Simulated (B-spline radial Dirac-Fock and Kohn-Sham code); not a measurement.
Calculated with a radial finite-basis atomic code, using Dirac-Fock orbitals of the configuration average with a finite nucleus.

**Question.** This computed X-ray form factor belongs to an atom or ion in its tabulated ground configuration. Which?

```
sin θ/λ (Å⁻¹)      f₀
         0.05  29.986
         0.07  29.972
         0.12  29.919
         0.15  29.873
         0.19  29.797
         0.82  26.595
         3.47   8.688
         5.61   4.956
         7.13   3.944
```

**Answer.** At⁵⁵⁺, with 30 electrons in [Ar] 3d10 4s2. f₀ tends to the number of electrons as s goes to zero, which the first rows give only roughly, and the rate of fall reflects the nuclear charge, 85.

**Question.** This computed X-ray form factor belongs to an atom or ion in its tabulated ground configuration. Which?

```
sin θ/λ (Å⁻¹)      f₀
         0.15  15.968
         0.35  15.828
          0.4  15.775
         0.45  15.717
          0.5  15.651
          1.4  13.591
          1.6  12.983
            5   5.831
            6   4.983
```

**Answer.** Rn⁷⁰⁺, with 16 electrons in [Ne] 3s2 3p4. f₀ tends to the number of electrons as s goes to zero, which the first rows give only roughly, and the rate of fall reflects the nuclear charge, 86.

**Question.** This computed X-ray form factor belongs to an atom or ion in its tabulated ground configuration. Which?

| sin θ/λ (Å⁻¹) | f₀ |
| --- | --- |
| 0.05 | 14.996 |
| 0.25 | 14.893 |
| 0.45 | 14.659 |
| 1 | 13.444 |
| 1.6 | 11.564 |
| 1.8 | 10.908 |
| 2 | 10.268 |
| 2.5 | 8.818 |
| 3 | 7.649 |

**Answer.** Re⁶⁰⁺, with 15 electrons in [Ne] 3s2 3p3. f₀ tends to the number of electrons as s goes to zero, which the first rows give only roughly, and the rate of fall reflects the nuclear charge, 75.
